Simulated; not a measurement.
Reaction (ligand exchange at the Si–C bond): `OC[SiH2]Br` + `C=N` → `C=N[SiH2]Br` + CH₃OH

Program: an electronic-structure code. Geometries: PBE0-D4/def2-TZVP. ΔE: electronic, gas phase. CCSD(T)/CBS adds triple-zeta CCSD(T) − MP2 to the extrapolated MP2 energy (def2 sets, frozen cores). This one scheme is used for every species. DFT in def2-TZVPP. For Br outer-core shells are correlated without core-valence functions, which leaves a few kJ/mol of doubt a bond. Scalar relativity is left out up to krypton. One conformer a species, not always the lowest.

```json
{"level": "CAM-B3LYP-D4", "ΔE (eV)": "-0.53"}
{"level": "LC-ωPBE", "ΔE (eV)": "-0.47"}
```

What does CCSD(T)/CBS give? (An estimate is asked.)

Computed: -0.50 eV. The listed levels differ from it by -0.03, 0.03 eV.

What do rigid-rotor, harmonic-oscillator terms from PBE0-D4/def2-TZVP frequencies (298.15 K, 1 bar) make of the CCSD(T)/CBS value? (An estimate is asked.)

Computed: ΔZPE = 0.00 eV, ΔH = -0.50 eV, ΔS = 4 J/(mol·K), ΔG = -0.52 eV.

Largest T1 diagnostic among the species: 0.012.

In def2-TZVPP, CCSD(T) changes the Hartree–Fock value by +0.17 eV (the triples alone add +0.02 eV) and MP2 changes it by +0.11 eV. Leaving LDA and LC-ωPBE aside and taking each functional with its dispersion term where it has one, the values, not all of them listed here, spread over 0.16 eV, from BHLYP-D4 to PBE-D4.

CCSD(T)/CBS has its own doubt, a few kJ/mol and more with outer-core shells, so smaller differences from it don't rank the levels.

Wall times of runs on species here (5 to 9 atoms): PBE-D4/def2-TZVPP single point (4 runs), 1.2 to 2.3 s each; CAM-B3LYP-D4/def2-TZVPP single point (4 runs), 1.2 to 2.9 s each; B3LYP-D4/def2-TZVPP single point (4 runs), 0.95 to 4.2 s each; PBE0-D4/def2-TZVP vibrational analysis (4 runs), 11 to 97 s each. They ran on 2 to 4 threads of Arm Neoverse V1 or Arm Neoverse V2 (where recorded). Some hosts were shared with other jobs. The program was a development build.
